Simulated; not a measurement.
Reactions of CH5BOS, SMILES `CB(O)S`.

Computed with an electronic-structure code on PBE0-D4/def2-TZVP structures; ΔE is electronic, products minus reactants. CCSD(T)/CBS adds triple-zeta CCSD(T) − MP2 to the extrapolated MP2 energy (def2 sets, frozen cores). This one scheme is used for every species. For Br, Ge outer-core shells are correlated without core-valence functions, which leaves a few kJ/mol of doubt a bond. Scalar relativity is left out up to krypton. One conformer a species, not always the lowest.

**Question.** Order these by ΔE at CCSD(T)/CBS, lowest first. (An estimate is asked.)
A. `CB(O)S` + H₂ → `OBS` + CH₄
B. `CB(O)S` + H₂O → `OB(O)S` + CH₄
C. `CB(O)S` + `[OH][Ge]([OH])([F])[Cl]` → `C[O][Ge]([OH])([F])[Cl]` + `OBS`
D. `CB(O)S` + HCl → `OB(S)Cl` + CH₄
E. `CB(O)S` + NH₃ → `CB(N)S` + H₂O
F. `CB(O)S` + H₂ → `CBO` + H₂S
G. `CB(O)S` + HBr → `CB(S)Br` + H₂O
H. `CB(O)S` + CH₃SH → `CSB(C)O` + H₂S

**Answer.** B (-111.9 kJ/mol), D (-82.8 kJ/mol), A (-19.2 kJ/mol), H (-3.7 kJ/mol), E (+11.6 kJ/mol), G (+35.9 kJ/mol), F (+50.4 kJ/mol), C (+103.2 kJ/mol).

Largest T1 diagnostic: 0.013, for `OBS`.

Wall-clock times of runs on species here: PBE0-D4/def2-TZVP vibrational analysis (16 runs), 0.15 s to 3.2 min each. They ran on 2 to 4 threads of AMD EPYC 7R13 or Intel Xeon 6975P-C (where recorded), plus one NVIDIA H100 GPU for one of the runs. Some shared hosts and GPUs; development build.
